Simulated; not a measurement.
BH5O (SMILES B.O) moved off its minimum; all values from the program, cores frozen in correlated methods.
(charge 0, multiplicity 1)
```xyz
7

B      0.76649     0.07544     0.40013
H      1.26647    -1.01731     0.36278
H      1.38015     0.80468    -0.45212
H      0.66607     0.61948     1.42103
O     -0.70568    -0.09788    -0.21943
H     -0.76041    -0.51463    -1.12237
H     -1.17745     0.72686    -0.30325
```

```csv
level,largest force (eV/Å),on atom,rms difference from CCSD(T)/cc-pVTZ (eV/Å),dipole (D)
HF/def2-TZVPP,3.13,O5,0.487,5.04
PBE/def2-TZVPP,2.75,B1,0.193,4.93
r2SCAN/def2-TZVPP,2.83,B1,0.038,4.99
B3LYP/def2-TZVPP,2.86,B1,0.059,4.95
wB97M-V/def2-TZVPP,2.86,B1,0.064,4.99
MP2/cc-pVTZ,3.02,B1,0.046,4.98
CCSD(T)/cc-pVTZ,2.94,B1,0.000,4.97
```

The differences count from one level among others, with limits of its own. Forces at CCSD(T)/cc-pVTZ (eV/Å):

```json
[
 {"atom": "B1", "Fx": "2.027", "Fy": "0.535", "Fz": "-2.067"},
 {"atom": "H2", "Fx": "-0.311", "Fy": "-0.171", "Fz": "0.252"},
 {"atom": "H3", "Fx": "-0.617", "Fy": "-0.488", "Fz": "0.710"},
 {"atom": "H4", "Fx": "-0.461", "Fy": "0.237", "Fz": "0.919"},
 {"atom": "O5", "Fx": "-0.945", "Fy": "-1.218", "Fz": "-1.304"},
 {"atom": "H6", "Fx": "0.442", "Fy": "0.530", "Fz": "1.396"},
 {"atom": "H7", "Fx": "-0.134", "Fy": "0.576", "Fz": "0.095"}
]
```
